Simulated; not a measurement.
All-electron atom: the radon ion Rn43+ in [Kr] 4d6 7d1 (not the ground configuration). Calculated with a radial shooting solver on a logarithmic mesh with Libxc functionals: scalar-relativistic Kohn-Sham, BLYP, spin-polarised, spherical densities, finite nucleus; open shells are filled with parallel spins first (spin-orbit coupling, left out, can overturn this in heavy ions); Fermi nuclear charge, rms radius 5.6915 fm.

X-ray form factor f0, the Fourier transform of the density (f0(0) = 43):

| sin(theta)/lambda (1/angstrom) | f0 (electrons) |
|---|---|
| 0.05 | 42.918 |
| 0.1 | 42.678 |
| 0.15 | 42.301 |
| 0.2 | 41.815 |
| 0.25 | 41.250 |
| 0.3 | 40.636 |
| 0.4 | 39.325 |
| 0.5 | 37.929 |
| 0.6 | 36.405 |
| 0.8 | 32.898 |
| 1 | 29.179 |
| 1.25 | 24.956 |
| 1.5 | 21.422 |
| 2 | 16.588 |

Cost: the run behind this took 0.29 s of wall time on one thread (processor not recorded).
